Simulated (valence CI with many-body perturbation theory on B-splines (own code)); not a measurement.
Results of a calculation; reference values are marked as such.
Energy levels of Ds86+

Method: relativistic CI+MBPT: six valence electrons over a frozen Dirac-Fock core [Ar], a basis of 7 s, 7 p, 8 d, 6 f, 4 g, 1 h functions for each j, with the one-electron correlation potential Σ1, the two-electron term Σ2, the three-electron term Σ3, Breit, model QED; selected CI, second order for the rest, scaled by the run's own slope (own B-spline code, finite nucleus).

The last digits are not significant, and no measured levels were compared; by estimate large intervals hold to a few tenths of a per cent, small ones and those within an open d or f shell to about a per cent. Among the levels kept, up to 420 cm⁻¹ of a level comes from second order outside the variational space, and about a tenth of that is noise between levels of different J, which matters for small intervals. The list stops below the first excitations out of the core. Only levels of the ground parity were solved; by the run's estimate the other parity begins above the list, which can be wrong where configurations are misplaced.

Levels 1 to 5 of 5, with energies above the lowest level, (3d3/2^4 3d5/2^2) J=4. "Leading %" is the weight of the configuration and term that name the level; weights of strongly mixed levels are sums over their largest components and can fall short, so below about 35 % the name and the second component can differ from the true leading terms, or belong to a minority configuration. In the jj column 3d3/2^4 stands for four electrons in 3d with j = 3/2.

```csv
No.,Configuration,Term,J,E (Ry),Leading %,g,Leading jj,Second component
1,3d6,3F,4,0.000,43,1.183,3d3/2^4 3d5/2^2 (100 %),22 % 3d6 5D
2,3d6,3P,2,1.144,34,1.192,3d3/2^4 3d5/2^2 (100 %),23 % 3d6 3D
3,3d6,3P,0,3.828,60,,3d3/2^4 3d5/2^2 (100 %),32 % 3d6 1S
4,3d6,5D,4,32.487,47,1.168,3d3/2^3 3d5/2^3 (100 %),23 % 3d6 3H
5,3d6,5D,3,32.598,50,1.270,3d3/2^3 3d5/2^3 (100 %),32 % 3d6 3F
```

The ionisation energy to 3d5 2D_5/2 of the next ion comes out as 12595 eV (NIST: 12600 ± 240 eV (theoretical)). All 5 levels together are meant to be complete up to 32.889 Ry.

Timing: the run behind this took 4.2 min of wall time on one thread of Intel Xeon at 2.3 GHz. The host was shared, so the time is rough.
